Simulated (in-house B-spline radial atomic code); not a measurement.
A calculation on Cu⁸⁺: its settings, and results tabulated from the run. All numbers are computed (scalar-relativistic (X2C) LDA VWN5, spin-polarised, spherical fractional occupations; Fermi nucleus of rms radius 3.8823 fm) with an all-electron radial atomic-structure program (B-spline basis), not measured.

Command:
```bash
python run_scf.py task.json out
```
Settings (nuclear radius in fm, mass in u):
```
Z                29
configuration    [Ar] 3d3
hamiltonian      x2c
method           lda,vwn
spin_polarised   True
nucleus          fermi
rms_radius       3.8823
atomic_mass      62.9296
speed_of_light   137.035999084
```

Output (hartree, bohr):
```
 radial grid: 64 intervals, B-splines of order 8, outer radius 7.931 bohr

 iter        energy (Eh)    residual
    1       -1614.499426    1.06e+00
    2       -1626.434062    4.95e-01
    3       -1628.912567    1.55e-01
    4       -1629.168348    4.67e-02
    5       -1629.186839    1.96e-02
    6       -1629.191784    8.02e-04
    7       -1629.191790    9.57e-06
    8       -1629.191790    3.79e-07
    9       -1629.191790    3.00e-08

 total energy                     -1629.19179
 kinetic                            1657.3511
 electron-nucleus                  -3776.3337
 Hartree                             548.6226
 exchange-correlation                -58.8319

 orbital      occ     eigenvalue          <r>       <r^2>       <1/r>       r_max
 1s up      1.000      -331.5619    0.0518756  0.00363229     29.5876     0.03377
 1s down    1.000      -331.5604    0.0518748  0.00363213     29.5879     0.03377
 2s up      1.000       -46.4390     0.235352   0.0653927     6.39106      0.1971
 2s down    1.000       -46.3233     0.235002   0.0651924     6.40182      0.1969
 2p up      3.000       -41.1321     0.206574   0.0523407     6.20834      0.1583
 2p down    3.000       -41.0432     0.206182   0.0521281     6.21789      0.1581
 3s up      1.000       -10.9288     0.665062    0.506008     2.16308      0.5955
 3s down    1.000       -10.7429     0.667849    0.510377     2.15089      0.5967
 3p up      3.000        -9.3214     0.674195    0.527653     2.04205      0.5921
 3p down    3.000        -9.1375     0.677976    0.533783     2.02842      0.5938
 3d up      3.000        -6.7450     0.667265    0.531547      1.8394      0.5252

 Slater integrals (Eh)
   F0(3p up,3p up)               1.335892
   F2(3p up,3p up)               0.674252
   F0(3p up,3p down)             1.332227
   F2(3p up,3p down)             0.672432
   F0(3p up,3d up)               1.341120
   F2(3p up,3d up)               0.654430
   G1(3p up,3d up)               0.777744
   G3(3p up,3d up)               0.491271
   F0(3p down,3p down)           1.328593
   F2(3p down,3p down)           0.670646
   F0(3p down,3d up)             1.337387
   F2(3p down,3d up)             0.652496
   F0(3d up,3d up)               1.362319
   F2(3d up,3d up)               0.672783
   F4(3d up,3d up)               0.427847
```


One-electron X2C: radii and densities carry no picture-change correction, so inner-shell <1/r> comes out high (for 1s by about 2 % at Z = 33, 5 % at 54, 10 % at 75, 30 % at 118) and <r> low.

Run time: a run of the calculation behind this took 0.13 s of wall time on one thread (processor not recorded).
